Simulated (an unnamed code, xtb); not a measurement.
One start, two levels: FH3O2Si2 (intended: SMILES F[SiH]1O[SiH2]O1), unrefined distance-geometry conformer 1.

```xyz
8

F      1.1235    -0.8974     1.4810
Si     0.6913    -0.9236    -0.1340
O      0.7625     0.6595    -0.8304
Si    -0.7383     0.9130    -0.0088
O     -1.0223    -0.7682    -0.2892
H      1.3033    -1.9478    -0.9594
H     -0.4638     1.1465     1.4049
H     -1.6562     1.8181    -0.6641
```
Charge 0, spin multiplicity 1.

With GFN2-xTB in xtb 6.7.1 the first stationary point (minimum) lies 102.0 kJ/mol below the start; the intended bonds are there; point group Cs.

Question: What does PBE0/def2-TZVP, restricted as run in the unnamed code give from the same start?

Answer: The same connectivity: the first stationary point (minimum) lies 116.3 kJ/mol below the start; the intended bonds are there; point group Cs.
Bond lengths (Å): F1–Si2 1.579, Si2–O3 1.659, Si2–O5 1.659, Si2–H6 1.467, O3–Si4 1.678, Si4–O5 1.678, Si4–H7 1.478, Si4–H8 1.478; angles (°): F1–Si2–O3 113.3, F1–Si2–O5 113.3, F1–Si2–H6 107.0, O3–Si2–O5 90.9, O3–Si2–H6 116.0, O5–Si2–H6 116.0, Si2–O3–Si4 89.8, O3–Si4–O5 89.5, O3–Si4–H7 113.8, O3–Si4–H8 113.2, O5–Si4–H7 113.8, O5–Si4–H8 113.2, H7–Si4–H8 111.7, Si2–O5–Si4 89.8.  Bonds are judged by distance (1.2 times the sum of covalent radii, 1.32 for bridging hydrogen, 1.5 where pieces are held stiffly; atoms across a flat four-ring of two O, N, S or halogen bridges, and doubly bridged s-block atoms, are not joined).
